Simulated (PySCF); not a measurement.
A geometry optimisation on `C[Se]/C1=C/CC/C=C\CC1`.

Computed with PBE0-D3(BJ)/def2-SVP geometry optimisation, gas phase (PySCF 2.14.0). Start geometry: GFN2-xTB. The input is one job of a driver script: a line of settings, then coordinates in Å.

Input:
```
{"job": {"xc": "PBE0", "basis": "def2-SVP", "d3": "d3bj", "grid": 2, "kind": "geom"}, "charge": 0, "multiplicity": 1}
C      3.763566    -0.274639    -0.535014
Se     2.604314     1.286247    -0.424892
C      0.951175     0.553954     0.244456
C      0.797996    -0.736696     0.512701
C     -0.479219    -1.361735     0.990480
C     -1.532714    -1.456513    -0.140283
C     -2.596679    -0.410526     0.004936
C     -2.439553     0.879394    -0.250258
C     -1.173267     1.521341    -0.733463
C     -0.106701     1.610787     0.380982
H      3.334217    -1.004239    -1.217720
H      3.899653    -0.699292     0.456764
H      4.717888     0.075112    -0.920797
H      1.618405    -1.421812     0.354719
H     -0.258445    -2.361684     1.366685
H     -0.898581    -0.778992     1.814700
H     -1.026611    -1.343965    -1.102411
H     -1.996396    -2.443489    -0.122581
H     -3.550384    -0.758973     0.378579
H     -3.269742     1.551658    -0.078391
H     -0.759049     0.955110    -1.571718
H     -1.399749     2.525663    -1.092479
H     -0.592831     1.523147     1.355891
H      0.380973     2.589908     0.336671
```

Estimate the output.

```
step   0  E = -2751.65897272  max force = 0.015606
step   1  E = -2751.66209692  max force = 0.004923
step   2  E = -2751.66223997  max force = 0.001405
step   3  E = -2751.66227236  max force = 0.000688
step   4  E = -2751.66229689  max force = 0.000606
step   5  E = -2751.66231587  max force = 0.000291
step   6  E = -2751.66234254  max force = 0.000617
step   7  E = -2751.66235310  max force = 0.000237
optimisation converged
```

Energies in Eh; «max force» is the largest Cartesian gradient component in Eh/bohr.

Give the first gradient maximum in eV/Å.

With 1 Eh/bohr = 51.422 eV/Å, 0.802 eV/Å.

Main results: final energy -2751.66235 Eh after 7 steps; dipole 1.05 D.

Give the final coordinates.

0.088 Å rms from the input after alignment:
```
atom  x, y, z in Å
C1     3.5574   -0.3101   -0.9170
Se2    2.4614    1.2679   -0.7037
C3     0.8671    0.5076    0.0039
C4     0.7039   -0.7987    0.2625
C5    -0.5667   -1.4293    0.7648
C6    -1.6837   -1.5576   -0.3022
C7    -2.7335   -0.4819   -0.2389
C8    -2.5663    0.8181   -0.5086
C9    -1.2907    1.4905   -0.9347
C10   -0.2063    1.5523    0.1692
H11    3.0820   -1.0214   -1.6066
H12    3.7439   -0.7884    0.0543
H13    4.5111    0.0275   -1.3447
H14    1.5316   -1.4861    0.0667
H15   -0.3198   -2.4329    1.1428
H16   -0.9650   -0.8691    1.6283
H17   -1.2142   -1.5717   -1.3017
H18   -2.1805   -2.5325   -0.1857
H19   -3.7326   -0.7997    0.0807
H20   -3.4399    1.4689   -0.3890
H21   -0.8620    0.9783   -1.8135
H22   -1.5252    2.5134   -1.2642
H23   -0.6801    1.4379    1.1583
H24    0.2576    2.5518    0.1718
```

The run took 4.1 min on one thread, Arm Neoverse V2 (aarch64), no GPU, on a shared host, and the process peaked at 1.1 GiB of memory.
Labels such as C1 count atoms from 1, the log's own numbers from 0.
